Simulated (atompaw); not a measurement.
## Cm (Z = 96): one change to a PAW (atompaw) potential, before and after

- Element: Cm (Z = 96)
- Generator: atompaw 4.2.0.5
- Type: PAW
- Functional: PBE
- Relativity: scalar-relativistic
- Frozen core: [Xe] 4f14 5d10
- Valence charge: 18
- Reference configuration: 5f7 6s2 6p6 6d1 7s2 7p0
- Partial waves: 6s (bound): rc 1.65 bohr; 7s (bound): rc 2.70 bohr; 6p (bound): rc 2.35 bohr; 7p (bound, empty): rc 2.55 bohr; 6d (bound): rc 2.90 bohr; 6d channel at 0.65 Ry: rc 2.90 bohr; 5f (bound): rc 2.90 bohr; 5f channel at 4.65 Ry: rc 2.90 bohr
- Local potential: bessel scheme, radius 2.15 bohr
- Core correction: smooth core density matched at 2.65 bohr
- Augmentation charge: sinc compensation charge, radius 2.20 bohr; PAW radius 2.90 bohr; waves and projectors: custom polynom2 7 10 vanderbiltortho

All-electron outer shells of the reference configuration (PBE, scalar-relativistic, ld1.x):

| shell | level (eV) | outermost node (bohr) | outermost maximum (bohr) |
| --- | --- | --- | --- |
| 5p | -247.49 | 0.38 | 0.65 |
| 5d | -121.04 | 0.40 | 0.73 |
| 6s | -56.05 | 0.72 | 1.23 |
| 6p | -25.95 | 0.82 | 1.49 |
| 5f | -6.80 | 0.40 | 0.91 |
| 7s | -4.53 | 1.60 | 3.23 |
| 6d | -2.01 | 0.98 | 2.25 |
| 7p | -1.11 | 2.06 | 4.82 |

Change: wave 5f (bound): rc 2.90 bohr becomes 5f (bound): rc 2.50 bohr.

Cutoffs: the cutoffs (Ry, on a coarse ladder) from which the occupation-weighted sum of valence levels, in a spherical-Bessel basis at the reference potential, stays within 10 and 1 mRy of its value at 400 Ry; they do not see the model core or the augmentation charge, which bear on the density cutoff.

**Question.** What does the change do?

**Answer.** The potential gets harder (30 Ry and 55 Ry → 40 Ry and 80 Ry); neither file shows a bound ghost.

```csv
quantity,base,changed
"cutoff, loose",30 Ry,40 Ry
"cutoff, tight",55 Ry,80 Ry
loose cutoff by channel (10 mRy a level),"s 10 Ry, p 15 Ry, d 10 Ry, f 12 Ry","s 10 Ry, p 15 Ry, d 10 Ry, f 21 Ry"
bound ghosts,none,none
s: phases at 2.92 bohr within 0.05 rad from the reference energy up to (Ry; the scan ends near 5),3.8,3.8
p: phases at 2.92 bohr within 0.05 rad from the reference energy up to (Ry; the scan ends near 5),1.0,1.0
d: phases at 2.92 bohr within 0.05 rad from the reference energy up to (Ry; the scan ends near 5),3.1,3.1
f: phases at 2.92 bohr within 0.05 rad from the reference energy up to (Ry; the scan ends near 5),-0.5,-0.5
lowest overlap eigenvalue by channel,"s 0.36, p 0.27, d 0.89, f 1.00","s 0.36, p 0.27, d 0.89, f 1.00"
```

 The cutoffs see the waves, projectors and local potential, not the compensation charge or the core.

Time and hardware: of two timed runs behind this, the shorter needed 13 s of wall time and the longer 14 s, on one thread (processor not recorded).
